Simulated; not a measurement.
All-electron atom: the terbium ion Tb12+ in [Kr] 4d10 4f5 5s2. Calculated with a radial shooting solver on a logarithmic mesh with Libxc functionals: Dirac Kohn-Sham, BLYP, spin-unpolarised, spherical densities, finite nucleus; open shells fill j = l - 1/2 first; Fermi nuclear charge, rms radius 5.06 fm.

Radial electron density D(r) = 4 pi r^2 rho(r):

| r (bohr) | D(r) (e/bohr) |
|---|---|
| 0.001511 | 8.642 |
| 0.001983 | 13.12 |
| 0.002582 | 19.32 |
| 0.003389 | 28.08 |
| 0.004449 | 39.49 |
| 0.005793 | 52.81 |
| 0.007604 | 67.50 |
| 0.009901 | 80.18 |
| 0.013 | 88.11 |
| 0.01706 | 88.27 |
| 0.02221 | 82.59 |
| 0.02916 | 78.49 |
| 0.03796 | 85.42 |
| 0.04983 | 103.5 |
| 0.06541 | 115.2 |
| 0.08517 | 105.4 |
| 0.1118 | 88.51 |
| 0.1467 | 93.29 |
| 0.1911 | 101.8 |
| 0.2508 | 76.50 |
| 0.3266 | 45.77 |
| 0.4286 | 46.95 |
| 0.5626 | 48.13 |
| 0.7326 | 29.07 |
| 0.9616 | 11.62 |
| 1.262 | 3.914 |
| 1.644 | 0.8811 |
| 2.157 | 0.07483 |
| 2.809 | 0.001823 |

D(r) has 4 maxima, at r = 0.0149, 0.0665, 0.184, 0.503 bohr, and minima at 0.0289, 0.121, 0.362 bohr, inside which lie 2.02, 11.17, 29.34 electrons.

Run time: the run behind this took 0.14 s of wall time on one thread (processor not recorded).
